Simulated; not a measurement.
Values are calculated unless marked as measured or tabulated.
Lr0.75+, 102.25 electrons, occupied as [Rn] 5f14 7s2 7p(1/2: 0.25, 3/2: 0) (fractional occupations, a model configuration).

Code: a radial shooting solver on a logarithmic mesh with Libxc functionals. Model: Dirac Kohn-Sham, PBE, spin-unpolarised, spherical densities, point nucleus.

Energy parts (eV):
part                       energy
total                 -1028192.78
kinetic                1367491.89
electron-nucleus      -2755327.57
Hartree                 375841.24
exchange-correlation    -16198.33

Orbitals (lengths in bohr, moments of r in powers of bohr; <r^-3> diverges for s and p1/2; r(max) is where P^2 peaks):
[
 {"orbital": "1s1/2", "occ.": "2", "eigenvalue (eV)": "-153854.1", "<r^-3>": "-", "r(max)": "0.006450"},
 {"orbital": "2s1/2", "occ.": "2", "eigenvalue (eV)": "-30058.91", "<r^-3>": "-", "r(max)": "0.04032"},
 {"orbital": "2p1/2", "occ.": "2", "eigenvalue (eV)": "-29059.50", "<r^-3>": "-", "r(max)": "0.02769"},
 {"orbital": "2p3/2", "occ.": "4", "eigenvalue (eV)": "-22213.18", "<r^-3>": "53700", "r(max)": "0.03820"},
 {"orbital": "3s1/2", "occ.": "2", "eigenvalue (eV)": "-7851.562", "<r^-3>": "-", "r(max)": "0.1148"},
 {"orbital": "3p1/2", "occ.": "2", "eigenvalue (eV)": "-7402.855", "<r^-3>": "-", "r(max)": "0.1056"},
 {"orbital": "3p3/2", "occ.": "4", "eigenvalue (eV)": "-5778.908", "<r^-3>": "14010", "r(max)": "0.1261"},
 {"orbital": "3d3/2", "occ.": "4", "eigenvalue (eV)": "-5112.501", "<r^-3>": "2522", "r(max)": "0.09608"},
 {"orbital": "3d5/2", "occ.": "6", "eigenvalue (eV)": "-4809.076", "<r^-3>": "1800", "r(max)": "0.1013"},
 {"orbital": "4s1/2", "occ.": "2", "eigenvalue (eV)": "-2130.189", "<r^-3>": "-", "r(max)": "0.2545"},
 {"orbital": "4p1/2", "occ.": "2", "eigenvalue (eV)": "-1922.629", "<r^-3>": "-", "r(max)": "0.2498"},
 {"orbital": "4p3/2", "occ.": "4", "eigenvalue (eV)": "-1475.944", "<r^-3>": "3935", "r(max)": "0.2882"},
 {"orbital": "4d3/2", "occ.": "4", "eigenvalue (eV)": "-1160.440", "<r^-3>": "681.0", "r(max)": "0.2746"},
 {"orbital": "4d5/2", "occ.": "6", "eigenvalue (eV)": "-1082.860", "<r^-3>": "470.7", "r(max)": "0.2850"},
 {"orbital": "4f5/2", "occ.": "6", "eigenvalue (eV)": "-667.1559", "<r^-3>": "123.8", "r(max)": "0.2365"},
 {"orbital": "4f7/2", "occ.": "8", "eigenvalue (eV)": "-645.2300", "<r^-3>": "113.9", "r(max)": "0.2409"},
 {"orbital": "5s1/2", "occ.": "2", "eigenvalue (eV)": "-502.8573", "<r^-3>": "-", "r(max)": "0.5147"},
 {"orbital": "5p1/2", "occ.": "2", "eigenvalue (eV)": "-416.1473", "<r^-3>": "-", "r(max)": "0.5242"},
 {"orbital": "5p3/2", "occ.": "4", "eigenvalue (eV)": "-297.5479", "<r^-3>": "1036", "r(max)": "0.5999"},
 {"orbital": "5d3/2", "occ.": "4", "eigenvalue (eV)": "-173.7599", "<r^-3>": "155.5", "r(max)": "0.6309"},
 {"orbital": "5d5/2", "occ.": "6", "eigenvalue (eV)": "-156.4622", "<r^-3>": "105.0", "r(max)": "0.6541"},
 {"orbital": "6s1/2", "occ.": "2", "eigenvalue (eV)": "-76.8573", "<r^-3>": "-", "r(max)": "1.072"},
 {"orbital": "6p1/2", "occ.": "2", "eigenvalue (eV)": "-50.5765", "<r^-3>": "-", "r(max)": "1.156"},
 {"orbital": "6p3/2", "occ.": "4", "eigenvalue (eV)": "-32.0655", "<r^-3>": "147.0", "r(max)": "1.379"},
 {"orbital": "5f5/2", "occ.": "6", "eigenvalue (eV)": "-19.2256", "<r^-3>": "15.79", "r(max)": "0.7561"},
 {"orbital": "5f7/2", "occ.": "8", "eigenvalue (eV)": "-16.5741", "<r^-3>": "13.99", "r(max)": "0.7726"},
 {"orbital": "7s1/2", "occ.": "2", "eigenvalue (eV)": "-10.0507", "<r^-3>": "-", "r(max)": "2.795"},
 {"orbital": "7p1/2", "occ.": "0.25", "eigenvalue (eV)": "-5.8949", "<r^-3>": "-", "r(max)": "3.447"},
 {"orbital": "7p3/2", "occ.": "0", "eigenvalue (eV)": "-4.4825", "<r^-3>": "11.91", "r(max)": "4.170"}
]

The highest occupied level is 7p1/2 at -5.895 eV. The density falls to 0.001 e/bohr^3 at r = 4.73 bohr. Summed over all electrons, <r^2> = 75.49 bohr^2, which gives a Langevin (diamagnetic) susceptibility term of -59.8 x 10^-6 cm^3/mol.

Run time: the calculation behind this took 0.27 s on one thread (processor not recorded).
